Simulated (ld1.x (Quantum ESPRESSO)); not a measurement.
## Pseudopotential generation for thulium: PAW, Wu–Cohen, scalar-relativistic.

* Element: thulium (Tm)
* Generator: ld1.x (Quantum ESPRESSO) 7.5
* Type: PAW
* Functional: Wu–Cohen
* Relativity: scalar-relativistic
* Frozen core: [Kr]
* Valence charge: 33
* Reference configuration: 4d10 4f13 5s2 5p6 5d1 6s1 6p0
* Partial waves: 5s (bound): rcut 1.60, rcutus 1.90 bohr; 6s (bound): rcut 1.60, rcutus 1.90 bohr; 5p (bound): rcut 1.95, rcutus 2.05 bohr; 6p (bound, empty): rcut 1.95, rcutus 2.05 bohr; 4d (bound): rcut 0.90, rcutus 1.20 bohr; 5d (bound): rcut 0.90, rcutus 1.20 bohr; 4f (bound): rcut 0.75, rcutus 0.85 bohr; 4f channel at 0.25 Ry: rcut 0.75, rcutus 0.85 bohr
* Local potential: all-electron potential smoothed inside 0.75 bohr (lloc = -1)
* Core correction: a·sin(br)/r model core inside 0.60 bohr
* Augmentation charge: BESSEL, radius 0.85 bohr

Is a potential produced?

No. ld1.x (Quantum ESPRESSO) 7.5 stopped with "run_pseudo: Errors in PS-KS equation": the pseudo-atom solver did not find the valence states with the expected number of nodes, which is the usual sign of a ghost state. Before that it printed "Warning: n=4, l=2 expected 1 nodes, found 0".

The run behind this lasted 1.6 s of wall time on one thread (processor not recorded).
